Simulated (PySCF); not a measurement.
## 29Si chemical shifts

Level of theory: GFN2-xTB geometry, NMR shieldings at PBE0/pcSseg-1/GIAO, in PySCF 2.14.0 with density-fitted response routines (in vacuum, single conformer, no relativistic terms, rapidly exchanging positions averaged).

Shieldings were converted by a linear fit to measured shifts: 29Si (scatter 8.9 ppm rms, 25.8 ppm with the 6 outliers that the fit left out vs TMS, solution or neat liquid). A few per cent of atoms miss by over 2 rms, more outside the fitted compound classes.

Q: Give the 29Si shifts of `[SiH3]CCN[SiH2]P`, `C[SiH2]N[SiH2]c1ccco1`, `CCCS[SiH2]C(F)(F)F`, `CC#C[Si@@]1(O)CC[SiH2]N1`, `O=CC1=C(O[SiH2]O)[C@@H]1F`, `CN(C)[SiH2]S`.

A: 
```tsv
compound	environment	δ (ppm)
[SiH3:1][CH2:2][CH2:3][NH:4][SiH2:5][PH2:6]	Si5: silicon bonded to N, P, 2 H	-44.6
[SiH3:1][CH2:2][CH2:3][NH:4][SiH2:5][PH2:6]	Si1: silicon bonded to C, 3 H	-70.4
[CH3:1][SiH2:2][NH:3][SiH2:4][c:5]1[cH:6][cH:7][cH:8][o:9]1	Si2: silicon bonded to C, N, 2 H	-34.4
[CH3:1][SiH2:2][NH:3][SiH2:4][c:5]1[cH:6][cH:7][cH:8][o:9]1	Si4: silicon bonded to C, N, 2 H	-48.0
CCCS[SiH2]C(F)(F)F	silicon bonded to C, S, 2 H	-35.4
[CH3:1][C:2]#[C:3][Si@@:4]1([OH:5])[CH2:6][CH2:7][SiH2:8][NH:9]1	Si4: silicon bonded to 2 C, N, O, in a 5-membered ring	-27.4
[CH3:1][C:2]#[C:3][Si@@:4]1([OH:5])[CH2:6][CH2:7][SiH2:8][NH:9]1	Si8: silicon bonded to C, N, 2 H, in a 5-membered ring	-30.7
O=CC1=C(O[SiH2]O)[C@@H]1F	silicon bonded to 2 O, 2 H	-31.4
CN(C)[SiH2]S	silicon bonded to N, S, 2 H	-27.3
```

Timing: 6 timed runs behind this (PBE0/pcSseg-1 NMR shielding; inputs of 14 to 20 atoms) took 28 s to 1.8 min of wall time each (median 57 s), on one thread of various Arm Neoverse and Intel Xeon processors (where recorded). Some hosts were shared, so the times are rough.
